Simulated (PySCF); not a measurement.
B(H)2(Cl)(HNMe2) (C2H9BClN), SMILES BCl.CNC (of its parts, which are bonded in the computed structure), neutral, multiplicity 1. Atoms are numbered in the order given.

```xyz
14

B     -0.4755    -1.0935     0.0000
H     -0.5327    -1.7443    -1.0254
H     -0.5327    -1.7443     1.0254
Cl    -1.7046     0.3213     0.0000
C      1.2969     0.3622     1.2291
N      1.0190    -0.4173     0.0000
C      1.2969     0.3622    -1.2291
H      2.3168     0.7746     1.2075
H      0.5588     1.1713     1.2899
H      1.1694    -0.2939     2.0988
H      1.6359    -1.2342     0.0000
H      2.3168     0.7746    -1.2075
H      0.5588     1.1713    -1.2899
H      1.1694    -0.2939    -2.0988
```

The structure is a stationary point at B3LYP-D3(BJ)/def2-SVP. The structure was generated by enumeration; whether it is a known compound was not checked.

Calculation: HF/pcSseg-1 (PySCF).

GIAO shieldings, no solvent; atoms alike by connectivity are averaged. δ = σ(ref) − σ: ¹¹B against BF3 (σ = 102.7 ppm); ¹H against TMS (σ = 31.99 ppm); ³⁵Cl against HCl (σ = 958.2 ppm); ¹³C against TMS (σ = 192.6 ppm); ¹⁵N against NH3 (σ = 267.3 ppm), references at their B3LYP-D3(BJ)/def2-TZVP geometries, non-relativistic (without spin–orbit terms, shifts of atoms bonded to Cl or Br come out too high).

```
nucleus                       atoms  count  δ (ppm)
-------  --------------------------  -----  -------
¹¹B                              B1      1    -13.9
¹H                           H2, H3      2     3.10
¹H       H8, H9, H10, H12, H13, H14      6     2.91
¹H                              H11      1     2.22
³⁵Cl                            Cl4      1   -112.8
¹³C                          C5, C7      2     39.3
¹⁵N                              N6      1     45.3
```
